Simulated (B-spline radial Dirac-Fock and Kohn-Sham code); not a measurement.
The computed values come from an atomic code on a B-spline grid: Dirac-Fock (average of configuration) total-energy differences with a finite nucleus, the Breit interaction including its frequency dependence, and self-energy and vacuum-polarisation corrections. Electron correlation is not included.

Q: An atom or ion in its tabulated ground configuration has these computed binding energies (the last is its least bound level). Which is it?

```
level  binding energy (eV)
   1s              25539.3
   2s               4772.3
2p1/2               4500.7
2p3/2               4341.4
   3s               1649.1
3p1/2               1541.2
   3d               1358.1
```

A: Pd²⁶⁺: Z = 46 with 20 electrons, [Ar] 3d2. The hydrogen-like estimate √(E/Ry) = 43.3 for the K level lies 2.7 below Z (screening lowers it, relativity raises it); the outermost level, at 1358.1 eV, fixes the charge.

Q: An atom or ion in its tabulated ground configuration has these computed binding energies (the last is its least bound level). Which is it?

```
level  binding energy (eV)
   1s             128355.6
3d3/2               4352.6
3d5/2               4137.7
4p1/2               1633.6
5d3/2                249.4
   6s                162.7
   5f                116.8
```

A: Cm⁸⁺: Z = 96 with 88 electrons, [Xe] 4f14 5d10 5f5 6s2 6p3. The hydrogen-like estimate √(E/Ry) = 97.1 for the K level lies 1.1 above Z (screening lowers it, relativity raises it); the outermost level, at 116.8 eV, fixes the charge.

Q: Identify the element and charge state from the binding energies below (tabulated ground configuration; the least bound level is included).

| level | binding energy (eV) |
| --- | --- |
| K | 65357.4 |
| M2 | 2385.8 |
| N1 | 559.7 |
| N3 | 403.7 |
| O1 | 86.96 |
| O2 | 56.25 |
| P1 | 13.35 |

A: Hf⁺: Z = 72 with 71 electrons, [Xe] 4f14 5d1 6s2. The hydrogen-like estimate √(E/Ry) = 69.3 for the K level lies 2.7 below Z (screening lowers it, relativity raises it); the outermost level, at 13.35 eV, fixes the charge.

Q: An atom or ion in its tabulated ground configuration has these computed binding energies (the last is its least bound level). Which is it?

| level | binding energy (eV) |
| --- | --- |
| K | 27971.0 |
| L1 | 6569.4 |
| L2,3 | 6354.8 |

A: Pd⁴¹⁺: Z = 46 with 5 electrons, [He] 2s2 2p1. The hydrogen-like estimate √(E/Ry) = 45.3 for the K level lies 0.7 below Z (screening lowers it, relativity raises it); the outermost level, at 6354.8 eV, fixes the charge.

Q: Identify the element and charge state from the binding energies below (tabulated ground configuration; the least bound level is included).

| level | binding energy (eV) |
| --- | --- |
| K | 144656.8 |
| L2 | 31989.5 |
| L3 | 26446.1 |
| M1 | 12472.0 |
| M2 | 12101.0 |
| M3 | 10669.6 |
| M4,5 | 10031.4 |

A: Es⁷⁶⁺: Z = 99 with 23 electrons, [Ar] 3d5. The hydrogen-like estimate √(E/Ry) = 103.1 for the K level lies 4.1 above Z (screening lowers it, relativity raises it); the outermost level, at 10031.4 eV, fixes the charge.
